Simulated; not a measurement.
`C[O][InH][NH2]` + `C[O][Ge]([CH3])([OH])[Cl]` → `C[O][InH][O]C` + `[CH3][Ge]([NH2])([OH])[Cl]`  (redistribution)

Isolated molecules relaxed with PBE0-D4/def2-TZVP; ΔE leaves out vibrations. CCSD(T)/CBS is the MP2 limit (def2-TZVPP, def2-QZVPP) plus CCSD(T) − MP2 in def2-TZVPP, frozen cores. Functionals use def2-TZVPP. B3LYP here is the variant with VWN-RPA as its local correlation; programs differ in this. def2 core potentials past Kr. For Ge, In outer-core shells are correlated without core-valence functions, which leaves a few kJ/mol of doubt a bond. Scalar relativity is left out up to krypton. Each species was taken in one conformer, which may not be the lowest.

```tsv
level	ΔE (kJ/mol)	difference from CCSD(T)/CBS
PBE-D4	11.1	-3.5
r2SCAN-D4	12.8	-1.8
PBE0-D4	13.4	-1.2
B3LYP-D4	13.6	-1.0
ωB97X-V	15.5	0.9
ωB97M-V	16.2	1.6
B2PLYP	13.1	-1.5
PBE	9.6	-5.0
r2SCAN	12.3	-2.3
PBE0	12.0	-2.6
B3LYP	11.3	-3.3
HF/def2-TZVPP	14.6	0.0
MP2/def2-TZVPP	17.0	2.4
SCS-MP2/def2-TZVPP	16.3	1.7
CCSD/def2-TZVPP	16.3	1.7
CCSD(T)/def2-TZVPP	16.2	1.6
HF/def2-QZVPP	14.5	-0.1
MP2/def2-QZVPP	16.0	1.4
SCS-MP2/def2-QZVPP	15.2	0.6
HF/CBS(def2)	14.4	-0.2
MP2/CBS(def2)	15.4	0.8
CCSD/CBS(def2)	14.7	0.1
CCSD(T)/CBS	14.6	0
```

Largest T1 diagnostic among the species: 0.017.

CCSD(T)/CBS has its own doubt, a few kJ/mol and more with outer-core shells, so smaller differences from it don't rank the levels.

Wall-clock times of runs on species here (10 to 13 atoms): PBE-D4/def2-TZVPP single point (4 runs), 0.95 to 5 s each on 2 to 4 threads, plus one NVIDIA H100 GPU for one of the runs; PBE0-D4/def2-TZVP vibrational analysis (2 runs), 51 s to 3.9 min each on 4 threads. They ran on various AMD EPYC and Arm Neoverse processors. The hosts and some GPUs were shared with other jobs. The program was a development build.
